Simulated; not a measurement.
Cu(PH3)(SMe) (CH6CuPS). The state is a triplet with charge 0. Geometry PBE0-D4/def2-SVP, that of the neutral singlet; atoms count from 1.

```xyz
10

Cu    0.550    0.396    0.432
P     1.465   -1.134    1.709
H     0.663   -1.882    2.610
H     2.471   -0.741    2.629
H     2.158   -2.227    1.124
S    -0.296    1.950   -0.789
C    -1.546    1.039   -1.763
H    -1.100    0.250   -2.387
H    -2.037    1.759   -2.436
H    -2.326    0.590   -1.130
```

At PBE0-D4/def2-TZVP a singlet of charge 0 lies 3.70 eV below the triplet at the same geometry.

(1) Estimate the Mulliken populations from the PBE0/def2-TZVP orbitals of the program.

(2) Where does the spin sit?

(3) And the Mayer bond orders between heavy atoms (over 0.3)?

Results:

(1) 
```csv
atom,charge (e),spin (α − β),d electrons
Cu1,-0.06,0.40,9.73
P2,-0.21,0.31,–
H3,0.10,0.01,–
H4,0.02,0.15,–
H5,0.10,0.01,–
S6,-0.04,0.99,–
C7,-0.21,-0.10,–
H8,0.11,0.08,–
H9,0.07,0.09,–
H10,0.11,0.08,–
```
Mulliken values depend strongly on the basis.

(2) Summed by element: Cu 0.40, P 0.31, H 0.41, S 0.99, C -0.10, of 2 unpaired in all. Largest on single atoms: S6 0.99, Cu1 0.40, P2 0.31.

(3) Cu1–P2 1.05 (2.19 Å); Cu1–S6 1.04 (2.15 Å); S6–C7 0.81 (1.83 Å).
